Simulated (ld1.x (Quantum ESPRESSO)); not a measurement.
## Building the PAW potential for Ac (Z = 89) (LDA (PZ), scalar-relativistic).

actinium (Ac), PAW, made with ld1.x (Quantum ESPRESSO) 7.5 (LDA (PZ), scalar-relativistic). Core [Xe] 4f14 5d10, reference 6s2 6p6 6d1 7s2 7p0. Waves: 6s (bound): rcut 2.00, rcutus 2.35 bohr; 7s (bound): rcut 2.00, rcutus 2.35 bohr; 6p (bound): rcut 2.55, rcutus 3.00 bohr; 7p (bound, empty): rcut 2.55, rcutus 3.00 bohr; 6d (bound): rcut 3.60, rcutus 4.20 bohr; 6d channel at 3.45 Ry: rcut 3.60, rcutus 4.20 bohr; 5f channel at 0.3 Ry: rcut 3.30, rcutus 4.30 bohr. Local part: all-electron potential smoothed inside 2.35 bohr (lloc = -1). Core correction: Bessel-smoothed model core inside 1.15 bohr. Augmentation charge: BESSEL, radius 1.95 bohr.

All-electron outer shells of the reference configuration (LDA (PZ), scalar-relativistic, ld1.x):

| shell | level (eV) | outermost node (bohr) | outermost maximum (bohr) |
| --- | --- | --- | --- |
| 5d | -80.17 | 0.45 | 0.86 |
| 6s | -40.82 | 0.83 | 1.45 |
| 6p | -20.25 | 0.95 | 1.75 |
| 7s | -4.09 | 1.90 | 3.71 |
| 6d | -2.38 | 1.17 | 2.65 |
| 7p | -1.25 | 2.40 | 5.20 |

Does the generator finish with these settings?

Yes, a potential is produced and its reference levels are reproduced.

Is the overlap operator S = 1 + Σ q|β⟩⟨β| positive definite (Bessel basis up to 400 Ry)?

No: its lowest eigenvalue is -0.002, in the p channel, so the generalised eigenproblem breaks down once the basis is large enough.

Tests: 6s2 6p6 6d1 7s1 7p0; 6s2 6p6 6d1 7s0 7p0; 6s2 6p6 6d0 7s0 7p0; 6s2 6p6 6d1 7s0 7p2; 6s2 6p6 6d2 7s0 7p0; 6s2 6p5 6d1 7s2 7p0; 6s1 6p6 6d1 7s2 7p0. Which has the largest error in its energy relative to the reference configuration, and how large is it?

6s1 6p6 6d1 7s2 7p0, with +115 meV (all-electron minus pseudo) on +45.77 eV.

The ghost test of this file was not conclusive. Its overlap operator is not positive definite in a basis up to 400 Ry (lowest eigenvalue p -0.0021), so the file is unfit for use: the generalised eigenproblem breaks down once the basis is large enough, and its test numbers describe a broken file.

The calculation behind this took 4.3 s (wall time) on one thread (processor not recorded).
